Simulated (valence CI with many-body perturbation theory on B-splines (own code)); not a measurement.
**Mc CIX: input, log and results**

Calculated by valence CI with perturbative core correlation (CI+MBPT): five valence electrons over a frozen Dirac-Fock core [He], a basis of 6 s, 6 p, 5 d, 3 f, 1 g functions for each j, with the one-electron correlation potential Σ1 (screened to all orders), the two-electron term Σ2, the three-electron term Σ3, Breit, model QED; selected single and double excitations, second order for the rest, scaled by the run's own slope (own B-spline code, finite nucleus).

Command, and the settings that its task file holds:

```sh
python run_cv.py task.json out
```

```
atom Mc  Z=115  mass_number=290  rms_radius_fm=6.1036
core [He]
valence 2s2 2p3
avg = 1
basis = S
breit = 1
cap = 10000
capref = 1200
cscale = 1
de = 0.0
dress = 0
eps = 2e-08
extrap = 1
h = 0.27
hh = 1
l2 = 3
lcore = 2
maxit = 60
n2 = 5
natural = 1
nlev = 21
nno = [3, 3, 3, 2, 1]
nroot = 26
nsp = [3, 3, 2, 1, 0]
pt2 = 1
qed = 1
rpa = 1
s1 = 1
s2 = 1
s3 = 1
screen = 1
tol = 2e-05
whole = 1
```

It took 13 s on 1 thread of Arm Neoverse N1 (shared host).

Log. The first blocks belong to the next ion, which gives the ionisation energy. Fields: 2J, parity (1 odd), roots, reference size, generating configurations, candidates as configurations/state functions, variational space P, stored matrix elements, Davidson steps; e2 is the range of second-order energies in hartree. The first line gives the box (bohr), its intervals, the orbitals and the steps of their self-consistent field. Window is the range of levels sought, series limit the energy at which the first omitted orbital would enter, core excitation an estimate of the first excitation out of the core, left out the lowest levels not solved, and shifts from estimates the range by which levels moved from their first estimate, all in cm⁻¹.

```
rmax 0.5 intervals 50 orbitals 36 references ['2s2 2p3', '2s 2p4', '2p5'] scf 2 t 0.5
2J=0 par=0 roots 2 ref 24 generators 3 cand 1157/1582 P 717/1000 nnz 0 it 0
2J=0 par=0 roots 2 ref 24 generators 3 cand 462/606 P 933/1333 nnz 0 it 4
   second order: generators 3 cand 246/273 e2 -0.00000 -0.00000
reference levels 302, estimated 159, window 260593875 1/cm; series limit 285283809, core excitation 1338629663
2J=3 par=1 roots 11 ref 52 generators 9 cand 5680/33030 P 1046/3570 nnz 1.2e+06 it 5
2J=3 par=1 roots 11 ref 52 generators 9 cand 5402/32010 P 2273/9995 nnz 7.1e+06 it 5
   second order: generators 13 cand 6943/47495 e2 -0.01969 -0.00271
2J=5 par=1 roots 5 ref 43 generators 5 cand 5252/36874 P 971/3554 nnz 1.2e+06 it 5
2J=5 par=1 roots 5 ref 43 generators 5 cand 4979/35861 P 1992/9999 nnz 7.7e+06 it 5
   second order: generators 6 cand 4230/31342 e2 -0.01165 -0.00450
2J=1 par=1 roots 6 ref 34 generators 6 cand 4535/17646 P 1348/3542 nnz 9.7e+05 it 5
2J=1 par=1 roots 6 ref 34 generators 6 cand 4148/16638 P 2920/9996 nnz 6.9e+06 it 5
   second order: generators 8 cand 3718/17167 e2 -0.00154 -0.00018
2J=5 par=0 roots 7 ref 36 generators 7 cand 6167/41401 P 1043/3542 nnz 1.3e+06 it 5
2J=5 par=0 roots 7 ref 36 generators 8 cand 6341/50114 P 2228/9993 nnz 7.2e+06 it 5
   second order: generators 10 cand 6270/55201 e2 -0.01712 -0.00550
2J=1 par=0 roots 7 ref 32 generators 7 cand 4721/17943 P 1373/3537 nnz 1e+06 it 5
2J=1 par=0 roots 7 ref 32 generators 8 cand 5208/22191 P 3026/9999 nnz 6.6e+06 it 5
   second order: generators 10 cand 3816/16730 e2 -0.00274 -0.00021
2J=3 par=0 roots 10 ref 43 generators 7 cand 5683/33043 P 980/3557 nnz 1.4e+06 it 5
2J=3 par=0 roots 10 ref 43 generators 8 cand 6322/41099 P 2231/9999 nnz 7.3e+06 it 8
   second order: generators 10 cand 6189/46203 e2 -0.01820 -0.00441
2J=7 par=1 roots 2 ref 27 generators 2 cand 2560/18848 P 908/3530 nnz 1.1e+06 it 5
2J=7 par=1 roots 2 ref 27 generators 2 cand 2329/17845 P 1755/9975 nnz 1e+07 it 5
   second order: generators 3 cand 2706/25539 e2 -0.00048 -0.00018
left out: unestimated 367943446, estimated 297272335, shifts from estimates -92 to 480
operators 0.2
```

The Davidson iterations converged. The settings are bad on purpose, so the numbers may not be properties of the ion.

No measured spectrum was set against this ion. As an estimate, large intervals hold to a few tenths of a per cent, small ones and those within an open d or f shell to about a per cent. Among the levels kept, up to 2500 cm⁻¹ of a level comes from second order outside the variational space, and about a tenth of that is noise between levels of different J, which matters for small intervals. The start configuration was taken from a lighter ion of the sequence.

```
Valence energy                            : -10117.89 hartree
Ionisation energy                         : 42993 eV
Reference configurations for the orbitals : 2s2 2p3, 2s 2p4, 2p5
Radial orbitals                           : 36
Box radius                                : 0.5355 bohr
Largest variational space                 : 9999
Lowest levels                             : (2s^2 2p1/2^2 2p3/2) J=3/2 0, (2s^2 2p1/2 2p3/2^2) J=3/2 12978, (2s^2 2p1/2 2p3/2^2) J=5/2 12987, (2s^2 2p1/2 2p3/2^2) J=1/2 13109, (2s 2p1/2^2 2p3/2^2) J=5/2 13564, (2s 2p1/2^2 2p3/2^2) J=1/2 13777, (2s 2p1/2^2 2p3/2^2) J=3/2 13781, (2s^2 2p1/2^2 3s) J=1/2 19762, (2s^2 2p1/2^2 3p1/2) J=1/2 19942, (2s^2 2p1/2^2 3p3/2) J=3/2 23773, (2s^2 2p1/2^2 3d3/2) J=3/2 23922, (2s^2 2p1/2^2 3d5/2) J=5/2 24659, (2s^2 2p3/2^3) J=3/2 26186, (2s 2p1/2 2p3/2^3) J=3/2 [a] 26643 eV
```

Levels are named by their leading jj configuration (3d3/2^4 stands for four electrons in 3d with j = 3/2), which in mixed levels can hold well under half, so a name can repeat and another be missing. Letters in brackets count levels of one name in rising energy.
